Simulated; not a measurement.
All-electron atom: Rf I in [Rn] 5f14 6d2 7s2.

Method: scalar-relativistic Kohn-Sham, AM05, spin-unpolarised, spherical densities, finite nucleus; Fermi nuclear charge, rms radius 5.95 fm (estimated from 0.836 A^(1/3) + 0.57 fm); computed with a radial shooting solver on a logarithmic mesh with Libxc functionals.

Energy parts (eV):
total: -1046108.21
kinetic: 1307933.27
electron-nucleus: -2720187.70
Hartree: 381812.65
exchange-correlation: -15666.43

Orbitals (lengths in bohr, moments of r in powers of bohr; <r^-3> diverges for s and p1/2; r(max) is where P^2 peaks):
orbital  occ.  eigenvalue (eV)       <r^4>  <r^-3>   <1/r>    r(max)
1s          2        -157539.5   9.882e-08       -   156.2  0.006358
2s          2        -30959.91  0.00001265       -   36.90   0.03950
2p          6        -24405.59  0.00001339   81580   28.35   0.03522
3s          2        -8112.772   0.0004456       -   13.39    0.1130
3p          6        -6341.619   0.0005954   20790   11.04    0.1191
3d         10        -5089.200   0.0004699    2027   10.07   0.09803
4s          2        -2209.872    0.008504       -   5.873    0.2504
4p          6        -1634.482     0.01278    5825   4.961    0.2741
4d         10        -1157.393     0.01559   529.6   4.465    0.2765
4f         14        -687.2270     0.01513   123.3   4.123    0.2348
5s          2        -523.6167      0.1323       -   2.748    0.5049
5p          6        -336.1874      0.2310    1564   2.305    0.5694
5d         10        -169.3041      0.4318   120.9   1.944    0.6318
5f         14         -17.4813       2.346   16.37   1.407    0.7419
6s          2         -77.2742       3.040       -   1.173     1.045
6p          6         -33.4817       8.785   241.1  0.8890     1.281
6d          2          -2.1244       223.7   5.786  0.4699     1.945
7s          2          -5.7907       237.1       -  0.3827     2.759

The highest occupied level is 6d at -2.124 eV. Summed over all electrons, <r^2> = 88.31 bohr^2, which gives a Langevin (diamagnetic) susceptibility term of -69.9 x 10^-6 cm^3/mol. For comparison, the ionisation energy in NIST's Atomic Spectra Database is 6.02 eV (theoretical). In exact Kohn-Sham theory the highest level is minus the ionisation energy, but local and semilocal functionals leave it too shallow, through self-interaction and a potential that decays too fast; potentials with the right tail come closer.

Beside tabulated values, note that spin-unpolarised runs miss the spin-polarisation part of the exchange energy of open shells, and scalar-relativistic runs lack spin-orbit coupling.

Time and hardware: the run behind this needed 0.26 s of wall time on one thread (processor not recorded).
